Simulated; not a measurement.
`BCB(C)O` + H₂Se → `CB(O)[SeH]` + `BC`  (ligand exchange at a B–C bond)

Isolated molecules relaxed with PBE0-D4/def2-TZVP; ΔE leaves out vibrations. CCSD(T)/CBS adds triple-zeta CCSD(T) − MP2 to the extrapolated MP2 energy (def2 sets, frozen cores). This one scheme is used for every species. For Se outer-core shells are correlated without core-valence functions, which leaves a few kJ/mol of doubt a bond. Scalar relativity is left out up to krypton. One conformer a species, not always the lowest.

| species | CCSD/def2-SVP energy (Eh) |
| --- | --- |
| `BCB(C)O` | -205.22983 |
| H₂Se | -2400.96539 |
| `CB(O)[SeH]` | -2540.54399 |
| `BC` | -65.66643 |

(1) Work out ΔE.

Largest T1 diagnostic among the species: 0.012.

Results:

(1) ΔE = (-2540.54399) + (-65.66643) − (-205.22983) − (-2400.96539) = -0.01520 Eh = -0.41 eV. CCSD(T)/CBS gives -0.49 eV.

At CCSD(T), def2-SVP lies +0.08 eV from the extrapolated value and def2-TZVPP +0.02 eV. Leaving LDA and LC-ωPBE aside and taking each functional with its dispersion term where it has one, the values, not all of them listed here, spread over 0.06 eV, from PBE-QIDH to ωB97M-V. LDA lies +0.06 eV from PBE without D4.

Wall times of runs on species here (3 to 13 atoms): PBE0-D4/def2-TZVPP single point (4 runs), 0.56 to 2.8 s each; PBE0-D4/def2-TZVP vibrational analysis (4 runs), 4.5 s to 2.8 min each. They ran on 2 to 4 threads of AMD EPYC 7R13 or Arm Neoverse V1 (where recorded). Some hosts were shared, and the program was a development build.
